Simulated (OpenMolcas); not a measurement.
# C2H6AlN (SMILES CC#[N+][AlH3-]): methods side by side

C2H6AlN has 10 atoms, charge 0, and is taken as a singlet. SMILES: `CC#[N+][AlH3-]`. The coordinates come from a PBE0-D4/def2-TZVP relaxation.

```xyz
10

C    -0.9995    1.5443   -1.2166
C    -0.3445    0.5335   -0.4244
N     0.1753   -0.2677    0.2040
Al    1.0996   -1.6823    1.3179
H    -1.4989    2.2585   -0.5600
H    -1.7384    1.0771   -1.8697
H    -0.2611    2.0690   -1.8250
H     0.5381   -2.9911    0.5886
H     0.4910   -1.3171    2.7520
H     2.6213   -1.2753    1.0362
```

Each level gives the energy change with the C1–H7 bond stretched from 1.091 to 1.255 Å (eV). The values are calculated.

| level | kind | program | value (eV) | less CCSD(T)/6-31G* |
| --- | --- | --- | --- | --- |
| HF/6-31G* (spherical functions) (restricted) | Hartree–Fock | OpenMolcas | 0.41 | +0.09 |
| PBE/6-31G* (spherical functions) (restricted) | GGA | OpenMolcas | 0.28 | -0.04 |
| revPBE/6-31G* (spherical functions) (restricted) | GGA | OpenMolcas | 0.28 | -0.04 |
| B3LYP/6-31G* (spherical functions) (restricted) | global hybrid | OpenMolcas | 0.32 | 0.00 |
| B3LYP/6-31G* (Cartesian functions) (restricted) | global hybrid | OpenMolcas | 0.32 | 0.00 |
| B2PLYP/6-31G* (spherical functions) (restricted) | double hybrid | OpenMolcas | 0.34 | +0.02 |
| MP2/6-31G* (spherical functions) (restricted) | perturbation theory | OpenMolcas | 0.35 | +0.03 |
| CCSD(T)/6-31G* (spherical functions) (restricted) | coupled cluster or CI | OpenMolcas | 0.32 | 0.00 |

CCSD(T)/6-31G* (spherical functions) (restricted) is the highest level here, not the true value. The first shape isn't each level's own minimum. The values span 0.28 to 0.41 eV.

Run times: 16 timed runs behind this (inputs of 10 atoms) took 4.8 to 42 s of wall time each (median 25 s), on one thread of AMD EPYC 7R43 (Zen 3) or Arm Neoverse V1. Launch command of the longest: `pymolcas job.inp > job.log`. The hosts were shared with other jobs, which can slow a run.
